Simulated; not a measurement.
Computed with an electronic-structure code on PBE0-D4/def2-TZVP structures; ΔE is electronic, products minus reactants. CBS: MP2 limit from def2 TZ/QZ plus the TZ coupled-cluster correction, frozen cores. This one scheme is used for every species. DFT in def2-TZVPP. B3LYP here is the variant with VWN-RPA as its local correlation; programs differ in this. One conformer a species, not always the lowest.

Reaction (ligand exchange at the Si–C bond): `F[SiH2]C(F)S` + `O=CO` → `O=CO[SiH2]F` + `FCS`

```
        level  ΔE (kJ/mol)
       r2SCAN       -103.3
         PBE0        -99.3
        B3LYP       -108.5
HF/def2-TZVPP       -130.9
```

Task: What does CCSD(T)/CBS give? (Estimate.)

Result: Computed: -108.6 kJ/mol. The listed levels differ from it by 5.3, 9.3, 0.1, -22.3 kJ/mol.

Largest T1 diagnostic among the species: 0.016.

The D4 term adds +3.3 kJ/mol with B3LYP and +1.8 kJ/mol with PBE0; it sums over pairs of atoms, weighted by their polarisabilities, and B3LYP, whose exchange is more repulsive, gets the larger term. In def2-TZVPP, CCSD(T) changes the Hartree–Fock value by +20.9 kJ/mol (the triples alone add +3.3 kJ/mol) and MP2 changes it by +19.4 kJ/mol. From PBE to PBE0 (25 % exact exchange), in def2-TZVPP and without D4, ΔE moves by −8.0 kJ/mol.

CCSD(T)/CBS has its own doubt, a few kJ/mol and more with outer-core shells, so smaller differences from it don't rank the levels.

Wall-clock times of runs on species here (5 to 9 atoms): PBE0-D4/def2-TZVPP single point (4 runs), 1.4 to 2.8 s each; CCSD(T)/def2-TZVPP single point (4 runs), 11 s to 2 min each. They ran on 2 to 4 threads of various AMD EPYC and Arm Neoverse processors. The hosts were shared, and the program was a development build.
